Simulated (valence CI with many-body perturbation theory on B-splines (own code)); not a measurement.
E1 line list for Cm15+

Calculated by valence CI with perturbative core correlation (CI+MBPT): three valence electrons over a frozen Dirac-Fock core [Xe] 4f14 5d10, a basis of 8 s, 8 p, 9 d, 9 f, 6 g, 3 h, 2 i functions for each j, with the one-electron correlation potential Σ1 (screened to all orders), the two-electron term Σ2, the three-electron term Σ3, Breit, model QED; selected single and double excitations, second order for the rest (own B-spline code, finite nucleus).

No measured spectrum was set against this ion. As an estimate, terms of the open shell hold to a few per cent of their energy, and close levels can change places; configurations with another count of f electrons can be misplaced by thousands of cm⁻¹. Core correlation moves these levels by up to 15000 cm⁻¹, and in measured spectra 5 to 20 % of such shifts remained as error; rates that hang on mixing are uncertain with them. The lowest computed level is not the ground level that NIST lists (2F°5/2, for many ions itself from theory).

Lines 1 to 50 of 204 in falling wavelength, among levels below 65.313 eV, chosen from the strongest by gf and those to the six lowest levels. Wavelengths and rates use the calculated energies, so an error of 5000 cm⁻¹ moves a line at 2691 Å by 13 % and its rate by three times that or more. Electric multipoles are in the length gauge, E1 and E2 with the static RPA response of the core. Weak lines are less certain than strong ones. Lines between different terms over intervals too small for the method are left out, as are lines whose strength nearly cancels. The highest levels of a list are the least certain.

Levels are named by their leading jj configuration (3d3/2^4 stands for four electrons in 3d with j = 3/2), which in mixed levels can hold well under half, so a name can repeat and another be missing. Letters in brackets count levels of one name in rising energy.

```
λ vac (Å)                          Upper                        Lower   A (s⁻¹)  log gf  Branch %
     2691             (6s 6p1/2^2) J=1/2           (6s^2 6p3/2) J=3/2  2.20e+05   -3.32       0.0
     2001     (5f5/2 6s 6p1/2) J=5/2 [a]           (6s^2 6p3/2) J=3/2  6.51e+04   -3.63       0.0
     1492         (5f5/2 6s 6p1/2) J=3/2           (6s^2 6p3/2) J=3/2  1.08e+05   -3.84       0.0
     1443     (5f5/2 6s 6p1/2) J=5/2 [b]           (6s^2 6p3/2) J=3/2  1.38e+06   -2.59       0.1
     1114         (5f7/2 6s 6p1/2) J=5/2           (6s^2 6p3/2) J=3/2  1.57e+05   -3.76       0.0
    949.8             (5f5/2^2 6s) J=3/2           (6s^2 6p3/2) J=3/2  3.13e+04   -4.77       0.0
    918.5             (5f5/2^2 6s) J=5/2           (6s^2 6p3/2) J=3/2  1.50e+06   -2.94       2.7
    790.5     (5f5/2 5f7/2 6s) J=5/2 [a]           (6s^2 6p3/2) J=3/2  4.59e+06   -2.59       5.0
    762.1             (5f5/2^2 6s) J=1/2           (6s^2 6p3/2) J=3/2  2.04e+03   -6.45       0.0
    749.7     (5f5/2 5f7/2 6s) J=3/2 [a]           (6s^2 6p3/2) J=3/2  5.63e+05   -3.72       0.8
    744.2     (5f5/2 5f7/2 6s) J=5/2 [b]           (6s^2 6p3/2) J=3/2  3.03e+06   -2.82      34.4
    716.9     (5f5/2 5f7/2 6s) J=3/2 [b]           (6s^2 6p3/2) J=3/2  1.69e+06   -3.28       0.9
    663.4             (5f7/2^2 6s) J=5/2           (6s^2 6p3/2) J=3/2  7.47e+06   -2.53      11.6
    659.7         (5f5/2 5f7/2 6s) J=1/2           (6s^2 6p3/2) J=3/2  7.05e+06   -3.04       6.4
    617.2             (5f7/2^2 6s) J=3/2           (6s^2 6p3/2) J=3/2  8.75e+06   -2.70      75.8
    569.1      (5f5/2 5f7/2 6p1/2) J=5/2           (5f7/2^2 6s) J=3/2  5.52e+07   -1.79       0.9
    566.9     (5f5/2 6s 6p1/2) J=5/2 [a]           (5f7/2 6s^2) J=7/2  7.83e+06   -2.65       3.8
    542.1          (5f5/2^2 6p1/2) J=9/2   (5f5/2 5f7/2 6s) J=7/2 [b]  5.63e+07   -1.61       1.0
    539.7     (5f5/2 5f7/2 6p1/2) J=11/2          (5f7/2^2 6s) J=11/2  6.88e+07   -1.44       1.2
    534.3             (5f7/2^2 6s) J=1/2           (6s^2 6p3/2) J=3/2  2.03e+04   -5.76       0.4
    531.8          (5f5/2^2 6p1/2) J=9/2   (5f5/2 5f7/2 6s) J=9/2 [b]  2.42e+08   -0.99       4.3
    531.6  (5f5/2 5f7/2 6p1/2) J=9/2 [a]           (5f7/2^2 6s) J=7/2  8.42e+07   -1.45       1.4
    527.0         (5f5/2 6s 6p1/2) J=7/2           (5f7/2 6s^2) J=7/2  2.32e+07   -2.11       1.5
    524.3          (5f5/2^2 6p1/2) J=5/2   (5f5/2 5f7/2 6s) J=5/2 [b]  5.06e+07   -1.90       0.8
    521.0          (5f5/2^2 6p1/2) J=3/2   (5f5/2 5f7/2 6s) J=5/2 [b]  1.72e+08   -1.55       3.1
    518.7     (5f5/2 6s 6p1/2) J=5/2 [a]           (5f5/2 6s^2) J=5/2  2.01e+08   -1.31      96.2
    518.6      (5f5/2 5f7/2 6p1/2) J=5/2           (5f7/2^2 6s) J=7/2  2.60e+08   -1.20       4.3
    518.4     (6s 6p1/2 6p3/2) J=3/2 [a]           (6s^2 6p3/2) J=3/2  2.94e+08   -1.32      39.7
    515.9          (5f5/2^2 6p1/2) J=9/2   (5f5/2 5f7/2 6s) J=9/2 [a]  1.87e+08   -1.13       3.3
    512.9  (5f5/2 5f7/2 6p1/2) J=9/2 [b]           (5f7/2^2 6s) J=7/2  8.65e+07   -1.47       1.6
    510.8     (5f5/2 6s 6p1/2) J=5/2 [b]           (5f7/2 6s^2) J=7/2  9.41e+07   -1.66       4.1
    509.1     (5f5/2 5f7/2 6p1/2) J=11/2  (5f5/2 5f7/2 6s) J=11/2 [b]  8.62e+07   -1.40       1.5
    508.3     (5f5/2 5f7/2 6p1/2) J=11/2           (5f7/2^2 6s) J=9/2  5.50e+07   -1.59       0.9
    506.6  (5f5/2 5f7/2 6p1/2) J=9/2 [a]  (5f5/2 5f7/2 6s) J=11/2 [b]  1.81e+08   -1.16       3.1
    505.9     (5f7/2 6s 6p1/2) J=7/2 [a]           (5f7/2 6s^2) J=7/2  2.98e+08   -1.04      38.7
    504.4      (5f5/2 5f7/2 6p1/2) J=5/2   (5f5/2 5f7/2 6s) J=3/2 [b]  1.45e+08   -1.48       2.4
    503.6          (5f5/2^2 6p1/2) J=5/2   (5f5/2 5f7/2 6s) J=5/2 [a]  2.57e+08   -1.23       3.8
    500.4          (5f5/2^2 6p1/2) J=3/2   (5f5/2 5f7/2 6s) J=5/2 [a]  6.84e+08   -0.99      12.3
    499.9      (5f5/2 5f7/2 6p1/2) J=7/2           (5f7/2^2 6s) J=9/2  6.55e+07   -1.71       1.1
    497.5      (5f5/2 5f7/2 6p1/2) J=7/2   (5f5/2 5f7/2 6s) J=5/2 [b]  3.78e+08   -0.95       6.2
    494.0          (5f5/2^2 6p1/2) J=7/2   (5f5/2 5f7/2 6s) J=9/2 [b]  4.56e+08   -0.88       6.2
    489.5  (5f5/2 5f7/2 6p1/2) J=9/2 [b]  (5f5/2 5f7/2 6s) J=11/2 [b]  4.39e+07   -1.80       0.8
    489.3      (5f5/2 5f7/2 6p1/2) J=5/2   (5f5/2 5f7/2 6s) J=3/2 [a]  7.49e+07   -1.79       1.3
    488.8  (5f5/2 5f7/2 6p1/2) J=9/2 [b]           (5f7/2^2 6s) J=9/2  9.28e+07   -1.48       1.7
    485.1         (5f5/2 6s 6p1/2) J=7/2           (5f5/2 6s^2) J=5/2  1.54e+09   -0.36      98.5
    485.0  (5f5/2 5f7/2 6p1/2) J=9/2 [a]   (5f5/2 5f7/2 6s) J=7/2 [b]  9.53e+08   -0.47      16.1
    481.8          (5f5/2 6p1/2^2) J=5/2       (5f7/2 6s 6p1/2) J=5/2  3.65e+08   -1.12       2.6
    481.7          (5f5/2 6p1/2^2) J=5/2   (5f7/2 6s 6p1/2) J=7/2 [b]  1.50e+08   -1.50       1.1
    480.2          (5f5/2^2 6p1/2) J=7/2   (5f5/2 5f7/2 6s) J=9/2 [a]  1.02e+08   -1.55       1.4
    479.5         (5f7/2 6s 6p1/2) J=9/2           (5f7/2 6s^2) J=7/2  1.86e+09   -0.19     100.0
```

The calculation behind this took 4.9 min (wall time) on one thread of AMD EPYC 7R43 (Zen 3). The host was shared with other jobs, which can slow a run.
